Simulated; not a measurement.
Species: Md XXIV. Configuration: [Xe] 4f14 5d10 (the NIST ground configuration).

Calculated with a radial shooting solver on a logarithmic mesh with Libxc functionals: Dirac Kohn-Sham, PBE, spin-unpolarised, spherical densities, finite nucleus; Fermi nuclear charge, rms radius 5.89 fm (estimated from 0.836 A^(1/3) + 0.57 fm).

Energy parts (hartree):
part                       energy
total                 -35629.9709
kinetic                46238.1231
electron-nucleus      -92764.5494
Hartree                11445.6707
exchange-correlation    -549.2153

Orbitals (lengths in bohr, moments of r in powers of bohr; <r^-3> diverges for s and p1/2):
| orbital | occ. | eigenvalue (hartree) | <1/r> | <r^-3> | <r> | <r^2> | small-component weight |
|---|---|---|---|---|---|---|---|
| 1s1/2 | 2 | -5377.287 | 146.4 | - | 0.01181 | 0.0001990 | 1.59e-01 |
| 2s1/2 | 2 | -1058.371 | 37.89 | - | 0.04866 | 0.002882 | 3.82e-02 |
| 2p1/2 | 2 | -1026.268 | 37.99 | - | 0.03877 | 0.001934 | 3.85e-02 |
| 2p3/2 | 4 | -799.9724 | 25.41 | 49880 | 0.05031 | 0.003089 | 3.11e-02 |
| 3s1/2 | 2 | -290.0725 | 13.62 | - | 0.1273 | 0.01873 | 1.33e-02 |
| 3p1/2 | 2 | -275.0000 | 13.55 | - | 0.1188 | 0.01662 | 1.33e-02 |
| 3p3/2 | 4 | -221.5687 | 10.21 | 12910 | 0.1394 | 0.02262 | 1.11e-02 |
| 3d3/2 | 4 | -197.8586 | 10.11 | 2318 | 0.1195 | 0.01677 | 1.10e-02 |
| 3d5/2 | 6 | -187.6759 | 9.511 | 1679 | 0.1254 | 0.01833 | 1.05e-02 |
| 4s1/2 | 2 | -92.39091 | 5.856 | - | 0.2739 | 0.08491 | 5.03e-03 |
| 4p1/2 | 2 | -85.32561 | 5.755 | - | 0.2705 | 0.08350 | 4.94e-03 |
| 4p3/2 | 4 | -70.66028 | 4.612 | 3615 | 0.3092 | 0.1086 | 4.10e-03 |
| 4d3/2 | 4 | -59.51863 | 4.443 | 623.3 | 0.3022 | 0.1052 | 3.88e-03 |
| 4d5/2 | 6 | -56.91979 | 4.231 | 437.9 | 0.3132 | 0.1127 | 3.70e-03 |
| 4f5/2 | 6 | -42.28858 | 4.003 | 114.9 | 0.2943 | 0.1004 | 3.36e-03 |
| 4f7/2 | 8 | -41.55566 | 3.924 | 106.1 | 0.2994 | 0.1037 | 3.28e-03 |
| 5s1/2 | 2 | -36.01379 | 2.728 | - | 0.5444 | 0.3308 | 1.85e-03 |
| 5p1/2 | 2 | -33.00177 | 2.631 | - | 0.5564 | 0.3468 | 1.76e-03 |
| 5p3/2 | 4 | -28.85498 | 2.218 | 1040 | 0.6244 | 0.4358 | 1.48e-03 |
| 5d3/2 | 4 | -24.29022 | 2.054 | 165.8 | 0.6577 | 0.4868 | 1.31e-03 |
| 5d5/2 | 6 | -23.60546 | 1.980 | 116.7 | 0.6765 | 0.5145 | 1.26e-03 |

The highest occupied level is 5d5/2 at -642.34 eV. The electron density at the nucleus is 1.328e+07 e/bohr^3. The density falls to 0.001 e/bohr^3 at r = 1.62 bohr. For comparison, the ionisation energy in NIST's Atomic Spectra Database is 659 eV (theoretical). In exact Kohn-Sham theory the highest level is minus the ionisation energy, but local and semilocal functionals leave it too shallow, through self-interaction and a potential that decays too fast; potentials with the right tail come closer.

The run behind this took 0.14 s (wall time) on one thread (processor not recorded).
